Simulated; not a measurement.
Md53+, configuration [Kr] 4d10 4f2 (the NIST ground configuration).

All-electron calculation, scalar-relativistic Kohn-Sham, PBE, spin-polarised, spherical densities, finite nucleus; open shells are filled with parallel spins first (spin-orbit coupling, left out, can overturn this in heavy ions); Fermi nuclear charge, rms radius 5.89 fm (estimated from 0.836 A^(1/3) + 0.57 fm). Program: a radial shooting solver on a logarithmic mesh with Libxc functionals.

Energy parts (eV):
total: -915349.46
kinetic: 1136262.46
electron-nucleus: -2232602.98
Hartree: 193223.89
exchange-correlation: -12232.83

Orbitals (lengths in bohr, moments of r in powers of bohr; r(max) is where P^2 peaks; r(90%) holds 90 % of the orbital's charge):
orbital,occ.,eigenvalue (eV),r(max),<r^2>,<1/r>,r(90%)
1s up,1,-148854.3,0.006776,0.0001988,146.7,0.0221
1s down,1,-148854.3,0.006776,0.0001988,146.7,0.0221
2s up,1,-31010.12,0.04154,0.002930,34.66,0.0777
2s down,1,-31009.97,0.04154,0.002930,34.66,0.0777
2p up,3,-25337.54,0.03659,0.002773,27.27,0.0779
2p down,3,-25337.38,0.03659,0.002773,27.27,0.0779
3s up,1,-9972.320,0.1182,0.01861,12.72,0.187
3s down,1,-9968.181,0.1182,0.01860,12.73,0.187
3p up,3,-8421.718,0.1232,0.02068,10.69,0.200
3p down,3,-8417.132,0.1232,0.02066,10.70,0.199
3d up,5,-7282.852,0.1012,0.01729,9.786,0.188
3d down,5,-7279.287,0.1012,0.01728,9.791,0.188
4s up,1,-4343.675,0.2551,0.07699,5.907,0.371
4s down,1,-4337.944,0.2552,0.07706,5.902,0.371
4p up,3,-3798.320,0.2739,0.08885,5.143,0.401
4p down,3,-3793.212,0.2739,0.08895,5.138,0.401
4d up,5,-3350.257,0.2713,0.09036,4.729,0.410
4d down,5,-3345.107,0.2714,0.09049,4.724,0.410
4f up,2,-2954.819,0.2231,0.07576,4.444,0.384
4f down,0,-2948.359,0.2233,0.07592,4.441,0.385
5s up,0,-2395.683,0.4693,0.2368,3.261,0.639
5s down,0,-2393.158,0.4697,0.2371,3.258,0.639
5p up,0,-2160.768,0.5050,0.2717,2.926,0.686
5p down,0,-2158.567,0.5053,0.2720,2.924,0.686

The highest occupied level is 4f up at -2954.8 eV. Summed over all electrons, <r^2> = 2.100 bohr^2, which gives a Langevin (diamagnetic) susceptibility term of -1.66 x 10^-6 cm^3/mol. The electron density at the nucleus is 1.494e+07 e/bohr^3 (large components only). The density falls to 0.001 e/bohr^3 at r = 0.82 bohr.

Cost: the calculation behind this needed 0.2 s of wall time on one thread (processor not recorded).
